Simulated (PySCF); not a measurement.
AlBr3, triplet, at a GFN2-xTB geometry (such geometries of metal compounds can be far from the true shape) (a higher spin typed on purpose: for a closed-shell molecule this is an excited state); WB97X/3-21G (PySCF).

Starting point, a job that works:

Here is a job for PySCF.
```python
from pyscf import gto, scf, dft

mol = gto.Mole()
mol.atom = '''
    Al   -0.515061    0.183924   -0.325663
    Br   -1.738680   -1.861575    0.199490
    Br    0.497540    2.304776   -0.984240
    Br    1.432449   -0.511516    0.905710
'''
mol.basis = '3-21g'
mol.charge = 0
mol.spin = 2
mol.verbose = 5
mol.build()

mf = dft.UKS(mol)
mf.xc = 'wb97x'
mf.kernel()
```

It converges to -7926.49298 Eh.

Edit:
```diff
 mol.spin = 2
+mol.max_memory = 4
 mol.build()
```

Problem. What does the program do after this edit?

Solution. max_memory was typed in GB, but PySCF reads MB. The program accepts it and gives the same energy as the correct input, -7926.49298 Eh, so here the slip does no harm.

Edit:
```diff
 mol.atom = '''
-    Al   -0.515061    0.183924   -0.325663
-    Br   -1.738680   -1.861575    0.199490
-    Br    0.497540    2.304776   -0.984240
-    Br    1.432449   -0.511516    0.905710
+Al   -0.51506062    0.18392392   -0.32566286
+Br   -0.88214643   -0.42972582   -0.16811686
+Br    0.49753956    2.30477630   -0.98423956
+Br    1.43244866   -0.51151567    0.90570956
 '''
```

Problem. Predict the outcome of the edited job.

Solution. Atom 2 was placed far too close to atom 1. The run ends without an error, but with the wrong result: -7915.76593 Eh against -7926.49298 Eh for the correct input (10.73 Eh). Signs: nuclear repulsion 1170.21 Eh in place of 798.84 Eh; <S^2> 2.00 in place of 2.01.

Edit:
```diff
 mol.spin = 2
+mol.unit = 'Bohr'
 mol.build()
```

Problem. What happens when this is run?

Solution. unit='Bohr' was typed over coordinates in ångström. The run ends without an error, but with the wrong result: -7921.75999 Eh against -7926.49298 Eh for the correct input (4.73 Eh). Signs: nuclear repulsion 1509.58 Eh in place of 798.84 Eh; <S^2> 2.00 in place of 2.01.

Edit:
```diff
 mf = dft.UKS(mol)
-mf.xc = 'wb97x'
+mf.functional = 'wb97x'
 mf.kernel()
```

Problem. Predict the outcome of the edited job.

Solution. The functional was set on a name that is no attribute, so the default LDA ran. The run ends without an error, but with the wrong result: -7914.76481 Eh against -7926.49298 Eh for the correct input (11.73 Eh). Signs: functional in use LDA,VWN in place of wb97x; <S^2> 2.00 in place of 2.01.
